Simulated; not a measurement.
Harmonic frequencies (cm⁻¹) at PBE0-D4/def2-TZVP from the program: 39, 119, 201, 254, 314, 478, 527, 562, 645, 711, 742, 774, 851, 1140, 1165, 1212, 2195, 2213.

Which molecule is it?
A. `[CH3][GeH]([F])[N]=C=O`
B. `[F][Ge]([F])([SiH3])[Cl]`
C. `[F][GeH2][C](F)(F)F`
D. `[SiH3][GeH2][Cl]`

C.

Wall times of runs on species here: PBE0-D4/def2-TZVP vibrational analysis (4 runs), 1.9 to 3.4 min each. They ran on 2 to 4 threads of Arm Neoverse V1 or Arm Neoverse V2 (where recorded). Some shared hosts; development build.
